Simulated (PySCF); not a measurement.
Isomers of C5H8O4Si, one GFN2-xTB conformer each. Single-point energies are computed at PBE0/pcSseg-1 (PySCF, gas phase, no added dispersion term), electronic only.

Question: Rank them by PBE0/pcSseg-1 energy, lowest first (kJ/mol).
A. `[CH2:1]=[CH:2][C@@H:3]1[O:4][C:5](=[O:6])[O:7][C@@H:8]1[O:9][SiH3:10]` with C1–C2–C3–O4 5°, O7–C8–O9–Si10 -16°, C2–C3–O4–C5 -128°, C3–O4–C5–O6 -179°, O4–C5–O7–C8 9°, C5–O7–C8–O9 109°
B. `[O:1]=[CH:2][C@@H:3]1[CH2:4][CH2:5][SiH2:6][O:7][C:8](=[O:9])[O:10]1` with O1–C2–C3–C4 133°, C2–C3–C4–C5 -43°, C3–C4–C5–Si6 -57°, C4–C5–Si6–O7 41°, C5–Si6–O7–C8 -65°
C. `[CH3:1][SiH2:2][C:3](=[O:4])[O:5][C@@H:6]1[O:7][CH2:8][C:9]1=[O:10]` with C1–Si2–C3–O4 72°, Si2–C3–O5–C6 176°, C3–O5–C6–O7 -118°
D. `[CH2:1]=[C:2]([CH:3]=[O:4])[O:5][SiH2:6][C:7](=[O:8])[O:9][CH3:10]` with C1–C2–C3–O4 -176°, C1–C2–O5–Si6 -165°, C2–O5–Si6–C7 51°, O5–Si6–C7–O8 -1°, Si6–C7–O9–C10 180°
E. `[CH2:1]=[CH:2][C@@H:3]1[O:4][SiH2:5][O:6][C@H:7]([CH:8]=[O:9])[O:10]1` with C1–C2–C3–O4 -4°, O6–C7–C8–O9 -1°, C2–C3–O4–Si5 -101°, C3–O4–Si5–O6 -10°, O4–Si5–O6–C7 19°, Si5–O6–C7–C8 81°
F. `[CH3:1][SiH2:2][C:3](=[O:4])[O:5][C@H:6]1[CH2:7][C:8](=[O:9])[O:10]1` with C1–Si2–C3–O4 95°, Si2–C3–O5–C6 174°, C3–O5–C6–C7 147°

Answer: B (0.0), A (54.8), F (64.9), E (66.9), D (80.9), C (176.6).

As drawn, the lowest has an Si–O bond, which the highest lacks; the highest has a four-membered ring, which the lowest lacks. Neighbours about 10 kJ/mol apart or less (C=C[C@@H]1OC(=O)O[C@@H]1O[SiH3] and C[SiH2]C(=O)O[C@H]1CC(=O)O1; C[SiH2]C(=O)O[C@H]1CC(=O)O1 and C=C[C@@H]1O[SiH2]O[C@H](C=O)O1) can change places with a better method, another conformer or zero-point energy. GFN2-xTB itself gives, in the same order: 45.1, 0.0, 221.8, 38.0, 167.5, 313.4. GFN2-xTB puts C=C[C@@H]1OC(=O)O[C@@H]1O[SiH3] lowest instead; measured from each level's own lowest isomer, the values differ by up to 156.9 kJ/mol (C[SiH2]C(=O)O[C@H]1CC(=O)O1: 221.8 against 64.9).

Q: Which frontier levels, dipoles and rotational constants go with these structures?

A: 
| SMILES | HOMO (eV, PBE0/pcSseg-1) | LUMO (eV) | dipole (D) | A, B, C (MHz) |
| --- | --- | --- | --- | --- |
| O=C[C@@H]1CC[SiH2]OC(=O)O1 | -8.03 | -1.34 | 7.21 | 1414, 1277, 945.3 |
| C=C[C@@H]1OC(=O)O[C@@H]1O[SiH3] | -8.19 | -0.24 | 4.04 | 1371, 1219, 856.1 |
| C[SiH2]C(=O)O[C@H]1CC(=O)O1 | -8.15 | -1.05 | 3.63 | 2507, 531.8, 492.7 |
| C=C[C@@H]1O[SiH2]O[C@H](C=O)O1 | -7.45 | -1.53 | 1.67 | 1504, 1316, 1084 |
| C=C(C=O)O[SiH2]C(=O)OC | -7.31 | -2.11 | 1.07 | 2276, 746.4, 692.5 |
| C[SiH2]C(=O)O[C@@H]1OCC1=O | -7.88 | -1.49 | 2.20 | 2433, 545.8, 522.5 |

Timing: 6 timed runs behind this (PBE0/pcSseg-1 NMR shielding; inputs of 18 atoms) took 43 to 98 s of wall time each (median 82 s), on one thread of Arm Neoverse N1 or Arm Neoverse V2. The hosts were shared with other jobs, which can slow a run.
